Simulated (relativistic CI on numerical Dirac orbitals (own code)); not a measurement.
Inner-shell lines of Pt XLVI

Calculated at this level of theory: Dirac-Coulomb-Breit CI, separate exchange-only KLI orbitals for each configuration, model QED, unscaled Slater integrals (own radial code, finite nucleus).

CI space (outside the closed core [Ar]): 3d¹⁰4s²4p³, 3d⁹4s²4p⁴, 3d⁹4s²4p³4f, 3d⁹4s²4p³5p, 3d⁹4s4p⁵, 3d¹⁰4s4p⁴. Levels of other configurations are missing.

The table holds the strongest lines. The upper levels have an inner-shell vacancy. Auger decay, open to those above the ionisation limit, is not computed, and radiative decays to configurations outside the model are missing too. Absolute energies can be off by a few tenths of a per cent, so close lines can change order. LS names give the leading component, which can be well under half, for lower levels too. Brackets number the levels in order of energy.

```csv
E (eV),Upper,Lower,A (s⁻¹),gA (s⁻¹)
2359.89,3d⁹4s²4p³4f ²F5/2 [102],3d¹⁰4s²4p³ ²P°3/2 [1],1.78e+14,1.07e+15
2360.91,3d⁹4s²4p³4f ²F7/2 [259],3d¹⁰4s²4p³ ²D°5/2 [3],1.78e+14,1.43e+15
2361.03,3d⁹4s²4p³4f ⁴D5/2 [252],3d¹⁰4s²4p³ ⁴S°3/2 [2],1.69e+14,1.02e+15
2361.93,3d⁹4s²4p³4f ²D5/2 [394],3d¹⁰4s²4p³ ²P°3/2 [8],1.90e+14,1.14e+15
2361.99,3d⁹4s²4p³4f ²D5/2 [261],3d¹⁰4s²4p³ ²D°5/2 [3],1.78e+14,1.07e+15
2440.05,3d⁹4s²4p³4f ⁶P3/2 [136],3d¹⁰4s²4p³ ²P°3/2 [1],2.77e+14,1.11e+15
2440.92,3d⁹4s²4p³4f ⁴P3/2 [137],3d¹⁰4s²4p³ ²P°3/2 [1],1.97e+14,7.89e+14
2442.43,3d⁹4s²4p³4f ²D5/2 [139],3d¹⁰4s²4p³ ²P°3/2 [1],4.22e+14,2.53e+15
2442.56,3d⁹4s²4p³4f ⁴P1/2 [338],3d¹⁰4s²4p³ ⁴S°3/2 [2],4.67e+14,9.35e+14
2443.15,3d⁹4s²4p³4f ²F7/2 [349],3d¹⁰4s²4p³ ²D°5/2 [3],4.49e+14,3.59e+15
2443.69,3d⁹4s²4p³4f ²D3/2 [352],3d¹⁰4s²4p³ ²P°1/2 [4],4.27e+14,1.71e+15
2443.78,3d⁹4s²4p³4f ⁴P3/2 [341],3d¹⁰4s²4p³ ⁴S°3/2 [2],4.03e+14,1.61e+15
2444.15,3d⁹4s²4p³4f ⁴P5/2 [342],3d¹⁰4s²4p³ ⁴S°3/2 [2],1.98e+14,1.19e+15
2444.89,3d⁹4s²4p³4f ²P1/2 [425],3d¹⁰4s²4p³ ²P°3/2 [8],4.77e+14,9.53e+14
2444.94,3d⁹4s²4p³4f ²P3/2 [350],3d¹⁰4s²4p³ ²D°5/2 [3],4.34e+14,1.74e+15
2445.06,3d⁹4s²4p³4f ⁴P5/2 [345],3d¹⁰4s²4p³ ⁴S°3/2 [2],1.81e+14,1.09e+15
2445.20,3d⁹4s²4p³4f ²D5/2 [351],3d¹⁰4s²4p³ ²D°5/2 [3],4.36e+14,2.62e+15
2445.81,3d⁹4s²4p³4f ²D5/2 [426],3d¹⁰4s²4p³ ²P°3/2 [8],4.64e+14,2.78e+15
2446.52,3d⁹4s²4p³4f ²P1/2 [354],3d¹⁰4s²4p³ ²P°1/2 [4],4.61e+14,9.21e+14
2447.59,3d⁹4s²4p³4f ²P3/2 [427],3d¹⁰4s²4p³ ²P°3/2 [8],4.60e+14,1.84e+15
```

Run time: the calculation behind this took 2.6 s on one thread (processor not recorded).
